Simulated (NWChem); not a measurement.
|  | SMILES | formula | geometry optimised at |
|---|---|---|---|
| A | O(B(OC)CC)C | C4H11BO2 | PBE0/def2-SVP |
| B | N(=C/[SiH3])/CF | C2H6FNSi | PBE0/def2-SVP |
| C | [F][Al]([Cl])[Cl] | AlCl2F | PBE0/def2-SVP |
| D | NB(N)F | BN2H4F | PBE0/def2-SVP |

Rank by dipole moment, lowest first, as NWChem gives it at B3LYP/6-31G*. Flexible species stand in one conformer each, which need not be the lowest.

C (0.18 D), B (0.62 D), A (1.87 D), D (2.23 D)
